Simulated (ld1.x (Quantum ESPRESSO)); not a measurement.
**u(r) = r·R(r): atom against pseudo-atom (polonium)**

Columns: radius, all-electron u(r) and pseudo u(r) of the 6s shell (level -16.91 eV) of polonium in the configuration [Xe] 4f14 5d10 6s2 6p4; PBE, scalar-relativistic, TM semilocal scheme, ld1.x (Quantum ESPRESSO) 7.5.

```tsv
r (bohr)	all-electron	pseudo
0.105	0.1692	-0.1613
0.210	-0.1030	-0.2798
0.315	-0.2643	-0.3285
0.420	0.0037	-0.3112
0.525	0.2947	-0.2589
0.630	0.4194	-0.2066
0.735	0.3759	-0.1743
0.840	0.2233	-0.1696
0.945	0.0223	-0.1978
1.050	-0.1837	-0.2687
1.155	-0.3694	-0.3853
1.260	-0.5229	-0.5233
1.365	-0.6410	-0.6410
1.470	-0.7253	-0.7253
1.575	-0.7798	-0.7798
1.680	-0.8091	-0.8091
1.785	-0.8180	-0.8180
1.890	-0.8109	-0.8109
1.995	-0.7917	-0.7917
2.100	-0.7635	-0.7635
2.205	-0.7291	-0.7291
2.310	-0.6905	-0.6905
2.415	-0.6494	-0.6494
2.520	-0.6072	-0.6072
2.625	-0.5650	-0.5650
2.730	-0.5234	-0.5234
```

Task: How many radial nodes do the two functions have?

Result: The all-electron 6s function has n − l − 1 = 5 (the table is too coarse to show those close to the nucleus); the pseudo-wave has 0, since the states of the same l below it are removed with the core.

Task: At about which radius was the pseudo-wave matched?

Result: 1.35 bohr, where the columns begin to agree (steps of 0.10 bohr).

Task: Is the pseudo-wave norm-conserving?

Result: Yes: the TM semilocal scheme keeps the norm inside the radius equal to the all-electron one, which fixes the energy derivative of the logarithmic derivative at the level.

Run time: the calculation behind this took 1.8 s (wall time) on one thread (processor not recorded).
